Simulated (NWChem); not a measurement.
System: C₂H₆O₂Si; SMILES O[C@@H]1[SiH2]OC1

Here is an NWChem input.

```
start job
memory heap 200 mb stack 900 mb global 1100 mb
geometry units angstroms noautoz
  O      0.266927    -1.932034     0.331713
  C      0.024916    -0.810768    -0.478479
  C     -1.284372    -0.101898    -0.062510
  O     -0.844235     1.225557     0.262731
  Si     0.788834     0.882748    -0.011365
  H      1.132943    -2.287635     0.109527
  H      0.027745    -1.065878    -1.555703
  H     -2.047086    -0.063737    -0.858598
  H     -1.713492    -0.610268     0.817981
  H      1.406791     1.741963    -1.066747
  H      1.656712     0.907147     1.204342
end
basis spherical
  O library def2-svp
  C library def2-svp
  Si library def2-svp
  H library def2-svp
end
dft
  xc m06-2x
  grid xfine
  iterations 150
  mulliken
end
task dft gradient
```

Output (shortened):

```
             Northwest Computational Chemistry Package (NWChem) 7.3.0
             --------------------------------------------------------

 C1  symmetry detected

                             Geometry "geometry" -> ""
                             -------------------------

 Output coordinates in angstroms (scale by  1.889725989 to convert to a.u.)

  No.       Tag          Charge          X              Y              Z
 ---- ---------------- ---------- -------------- -------------- --------------
    1 O                    8.0000     0.23167576    -1.93632930     0.32667056
    2 C                    6.0000     0.02564682    -0.80644178    -0.48149039
    3 C                    6.0000    -1.27158281    -0.06876830    -0.07801169
    4 O                    8.0000    -0.80444181     1.24668572     0.25814165
    5 Si                  14.0000     0.82332228     0.86681021     0.00193928
    6 H                    1.0000     1.09173208    -2.31122766     0.11323031
    7 H                    1.0000     0.03537832    -1.05720173    -1.55969510
    8 H                    1.0000    -2.02363105    -0.00953444    -0.88290908
    9 H                    1.0000    -1.72296130    -0.57048954     0.79513303
   10 H                    1.0000     1.47376614     1.71555741    -1.04233243
   11 H                    1.0000     1.67694821     0.86596205     1.22793810

 Effective nuclear repulsion energy (a.u.)     241.2024762350

                                 NWChem DFT Module
                                 -----------------

 Summary of "ao basis" -> "ao basis" (spherical)
 ------------------------------------------------------------------------------
       Tag                 Description            Shells   Functions and Types
 ---------------- ------------------------------  ------  ---------------------
 O                          def2-svp                 6       14   3s2p1d
 C                          def2-svp                 6       14   3s2p1d
 Si                         def2-svp                 8       18   4s3p1d
 H                          def2-svp                 3        5   2s1p

            General Information
            -------------------
          SCF calculation type: DFT
          Wavefunction type:  closed shell.
          No. of atoms     :    11
          No. of electrons :    48
           Alpha electrons :    24
            Beta electrons :    24
          Charge           :     0
          Spin multiplicity:     1
          Use of symmetry is: off; symmetry adaption is: off
          Maximum number of iterations: 150
          AO basis - number of functions:   104
                     number of shells:    50
          Convergence on energy requested:  1.00D-06
          Convergence on density requested:  1.00D-05
          Convergence on gradient requested:  5.00D-04

              XC Information
              --------------
                       M06-2X Method XC Functional
                     Hartree-Fock (Exact) Exchange  0.540
                        M06-2X Exchange Functional  1.000
                      M06-2X Correlation Potential  1.000

             Grid Information
             ----------------
          Grid used for XC integration:  xfine
          Radial quadrature: Mura-Knowles
          Angular quadrature: Lebedev.
          Tag              B.-S. Rad. Rad. Pts. Rad. Cut. Ang. Pts.
          ---              ---------- --------- --------- ---------
          O                   0.60      100          11.0      1454
          C                   0.70      100          10.0      1454
          Si                  1.10      125          10.0      1454
          H                   0.35      100          12.0      1202
          Grid pruning is: on
          Number of quadrature shells:  1125
          Spatial weights used:  Erf1

      Superposition of Atomic Density Guess
      -------------------------------------

 Sum of atomic energies:        -516.36614718

      Non-variational initial energy
      ------------------------------

 Total energy =    -518.854437
 1-e energy   =   -1190.016803
 2-e energy   =     429.959890
 HOMO         =      -0.282943
 LUMO         =       0.025746

     ---------------------------------------------
      Total Density - Mulliken Population Analysis
     ---------------------------------------------

    Atom       Charge   Shell Charges
 -----------   ------   -------------------------------------------------------
    1 O    8     8.59   1.99  1.10  0.63  3.01  1.84  0.01
    2 C    6     6.08   1.99  0.95  0.32  1.84  0.92  0.05
    3 C    6     5.73   1.99  0.94  0.16  1.80  0.79  0.06
    4 O    8     8.84   1.99  1.11  0.72  3.06  1.96  0.01
    5 Si  14    13.13   2.00  1.99  0.98  0.25  5.93  1.01  0.75  0.21
    6 H    1     0.67   0.54  0.07  0.06
    7 H    1     0.92   0.69  0.21  0.02
    8 H    1     0.93   0.69  0.21  0.02
    9 H    1     0.93   0.69  0.22  0.02
   10 H    1     1.10   0.70  0.39  0.01
   11 H    1     1.10   0.70  0.39  0.01

   convergence    iter        energy       DeltaE   RMS-Dens  Diis-err
 ---------------- ----- ----------------- --------- --------- ---------
 d= 0,ls=0.0,diis     1   -519.2679493640 -7.60D+02  1.20D-02  7.53D-01
 d= 0,ls=0.0,diis     2   -519.2724644541 -4.52D-03  5.93D-03  9.47D-01
 d= 0,ls=0.0,diis     3   -519.3604755592 -8.80D-02  9.21D-04  1.39D-02
 d= 0,ls=0.0,diis     4   -519.3617332172 -1.26D-03  3.49D-04  1.71D-03
 d= 0,ls=0.0,diis     5   -519.3618890061 -1.56D-04  1.08D-04  2.76D-04
  Resetting Diis
 d= 0,ls=0.0,diis     6   -519.3619155479 -2.65D-05  2.52D-05  4.83D-06
 d= 0,ls=0.0,diis     7   -519.3619161965 -6.49D-07  9.71D-06  5.33D-07

         Total DFT energy =     -519.361916196459
      One electron energy =    -1193.958973076647
           Coulomb energy =      484.519330892089
    Exchange-Corr. energy =      -51.124750246934
 Nuclear repulsion energy =      241.202476235033

 Numeric. integr. density =       48.000000011864

                       DFT Final Molecular Orbital Analysis
                       ------------------------------------

 Vector   22  Occ=2.000000D+00  E=-3.683543D-01
              MO Center= -4.2D-01, -1.1D-01, -4.9D-02, r^2= 3.1D+00
   Bfn.  Coefficient  Atom+Function         Bfn.  Coefficient  Atom+Function
  ----- ------------  ---------------      ----- ------------  ---------------
    46      0.275304   4 O  px               18      0.255298   2 C  px
    32     -0.253414   3 C  px               47     -0.223228   4 O  py
     6      0.217093   1 O  pz               49      0.191116   4 O  px
    50     -0.185486   4 O  py               31     -0.167839   3 C  s
    20     -0.165556   2 C  pz               80      0.162575   7 H  s

 Vector   23  Occ=2.000000D+00  E=-3.426799D-01
              MO Center= -4.5D-01,  8.4D-01,  1.2D-01, r^2= 2.9D+00
   Bfn.  Coefficient  Atom+Function         Bfn.  Coefficient  Atom+Function
  ----- ------------  ---------------      ----- ------------  ---------------
    48      0.471485   4 O  pz               51      0.364658   4 O  pz
    90     -0.218740   9 H  s                96      0.199136  10 H  s
    34     -0.189700   3 C  pz               95      0.185100  10 H  s
   101     -0.183709  11 H  s                85      0.164477   8 H  s
   100     -0.149621  11 H  s                91     -0.140072   9 H  s

 Vector   24  Occ=2.000000D+00  E=-3.111040D-01
              MO Center=  2.3D-01, -7.0D-01, -1.2D-01, r^2= 2.8D+00
   Bfn.  Coefficient  Atom+Function         Bfn.  Coefficient  Atom+Function
  ----- ------------  ---------------      ----- ------------  ---------------
     5      0.259017   1 O  py               18     -0.235908   2 C  px
     8      0.229413   1 O  py                4      0.226545   1 O  px
    65      0.227462   5 Si py               19     -0.213910   2 C  py
     6      0.212645   1 O  pz               17     -0.211688   2 C  s
     7      0.182818   1 O  px               80      0.177221   7 H  s

 Vector   25  Occ=0.000000D+00  E= 2.928117D-02
              MO Center=  9.9D-01,  4.8D-01, -4.6D-02, r^2= 4.2D+00
   Bfn.  Coefficient  Atom+Function         Bfn.  Coefficient  Atom+Function
  ----- ------------  ---------------      ----- ------------  ---------------
    17      1.002175   2 C  s                68      0.845619   5 Si py
    67     -0.514711   5 Si px               60     -0.495791   5 Si s
    45     -0.450326   4 O  s                22      0.369956   2 C  py
    31     -0.351914   3 C  s                76     -0.322173   6 H  s
    69      0.282289   5 Si pz               36      0.269515   3 C  py

[...]

                         DFT ENERGY GRADIENTS

    atom               coordinates                        gradient
                 x          y          z           x          y          z
   1 O       0.437804  -3.659132   0.617318   -0.000391   0.001036  -0.001068
   2 C       0.048465  -1.523954  -0.909885   -0.001841  -0.001829   0.004113
   3 C      -2.402943  -0.129953  -0.147421    0.004584   0.001311  -0.000045
   4 O      -1.520175   2.355894   0.487817   -0.003880  -0.000209   0.000221
   5 Si      1.555854   1.638034   0.003665    0.000436  -0.002229  -0.001280
   6 H       2.063074  -4.367587   0.213974   -0.000204   0.000443  -0.000427
   7 H       0.066855  -1.997822  -2.947396    0.000346  -0.000086  -0.001787
   8 H      -3.824108  -0.018017  -1.668456   -0.001288  -0.000186  -0.000925
   9 H      -3.255925  -1.078069   1.502584   -0.001106  -0.000633   0.000767
  10 H       2.785014   3.241933  -1.969723    0.001474   0.002139  -0.002086
  11 H       3.168973   1.636431   2.320467    0.001870   0.000242   0.002517
```

Level: M06-2X/def2-SVP. All runs use the structure optimised with PBE0/def2-SVP.
